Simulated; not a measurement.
The numbers below are computed, except where a source is named.
Task: These are the eigenvalues of the occupied orbitals of an atom or ion with whole-number occupations (eV). Code: a radial shooting solver on a logarithmic mesh with Libxc functionals. Model: scalar-relativistic Kohn-Sham, SCAN, spin-unpolarised, spherical densities, finite nucleus; meta-GGA in the generalised Kohn-Sham scheme; Fermi nuclear charge, rms radius of each element as measured or else 0.836 A^(1/3) + 0.57 fm.

orbital  eigenvalue
1s        -157815.3
2s        -31065.09
2p        -24475.14
3s        -8168.420
3p        -6382.830
3d        -5118.531
4s        -2245.150
4p        -1663.986
4d        -1179.816
4f        -704.3970
5s        -542.3390
5p        -354.5291
5d        -184.9825
6s         -89.7527
6p         -46.5318
5f         -30.7250
7s         -14.7395
6f          -0.5402

Which element is it, and in what charge state? The configuration may be excited.

Result: Z = 104, rutherfordium, charge 0: Rf in [Rn] 5f14 7s2 6f2. The list shows which subshells hold electrons but not how many an open one holds; the 1s level, -5799.6 hartree, gives Z - s = 107.7 by -(Z - s)^2/2, which with screening and relativity narrows Z to a few neighbours, and the depths of the outer levels then fix element, charge and occupations together.

The calculation behind this took 0.16 s (wall time) on one thread (processor not recorded).
